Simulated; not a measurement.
**Reading a saddle point**

A first-order saddle point of C$_{2}$H$_{10}$OSi, closed shell, PBE0-D4/def2-TZVP, with one imaginary mode of 1104i cm⁻¹:

Si1  (-0.555, 0.043, -0.489)
H2  (-0.412, 1.630, 0.288)
H3  (-0.153, -1.366, -0.868)
H4  (-0.473, 0.737, -1.805)
C5  (-2.259, -0.205, 0.241)
H6  (0.593, 1.141, 0.638)
O7  (0.970, 0.107, 0.579)
C8  (2.276, -0.248, 0.135)
H9  (-2.160, -0.559, 1.271)
H10  (-2.829, 0.725, 0.259)
H11  (-2.807, -0.967, -0.320)
H12  (2.673, 0.514, -0.539)
H13  (2.927, -0.352, 1.003)
H14  (2.208, -1.200, -0.392)
(Å)

Basis: def2-TZVPP and def2-QZVPP; cores frozen in the correlated methods. Extrapolation: Hartree–Fock as exp(−7.88 √X), correlation as X^−2.97.

Which contacts change along the imaginary mode, and what lies on either side? (Judge from chemistry; the calculation decides.)

The calculation gives: The step is CH₆Si ([CH3][SiH3]) + CH₄O ([CH3][OH]) → C₂H₈OSi (CO[SiH2]C) + H₂, with the molecules in contact on both sides. Shortening one way: Si1–O7, H2–H6; lengthening the same way: Si1–H2, H6–O7.
```
  pair  one side (Å)  saddle (Å)  other side (Å)
Si1–O7          3.31        1.86            1.65
 H2–H6          2.33        1.17            0.75
Si1–H2          1.49        1.77            4.49
 H6–O7          0.96        1.10            2.51
```

Which side is lower, and how far does the saddle lie above each? (To be estimated.)

By the calculation: The side with Si1–O7, H2–H6 short is lower by 68.2 kJ/mol; the saddle lies 225.4 kJ/mol above it and 157.3 kJ/mol above the other (CCSD(T) at an estimated basis limit (MP2 extrapolated from triple and quadruple zeta, plus CCSD(T) − MP2 in triple zeta); electronic energies).

T1 diagnostic: at most 0.012.

Labels in which every atom is bracketed show which atoms are joined, not bond orders.

For scale, one of the runs: CCSD(T)/def2-TZVPP, 275 basis functions, launched by `dft run in.yaml --threads 8 --pin off --events-out ev --progress --plain --max-ram 19148MiB`. Hardware: 8 CPU threads of an AMD EPYC 9R45, shared host. Wall time 32 s; peak host memory 7.5 GiB.
